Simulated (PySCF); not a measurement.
Ionisation energy of Ac⁺ by level of theory

Ac⁺ [Rn] 7s2 (1S) → Ac²⁺ [Rn] 7s1 (2S), as a difference of total energies. Calculation: PySCF 2.14, in cc-pVDZ-X2C (9s8p6d4f1g, 100 functions); scalar relativity by spin-free X2C-1e. Correlated levels: valence and next inner shell: [Kr] 4d10 4f14 frozen. The calculations carry no spin-orbit coupling.

```tsv
method	ionisation energy (eV)
UHF	10.534
MP2 (valence and next inner shell)	11.636
SCS-MP2 (valence and next inner shell)	11.597
CCSD (valence and next inner shell)	11.524
CCSD(T) (valence and next inner shell)	11.629
```

Problem. How much does correlation contribute at CCSD(T) (valence and next inner shell)?

Solution. 11.629 − (10.534) = 1.095 eV, measured against UHF.

Errors of the correlated levels include the incompleteness of this basis and the frozen core.

For comparison: 11.75 ± 0.03 eV (semi-empirical (NIST evaluation); NIST Atomic Spectra Database, ionization energies).
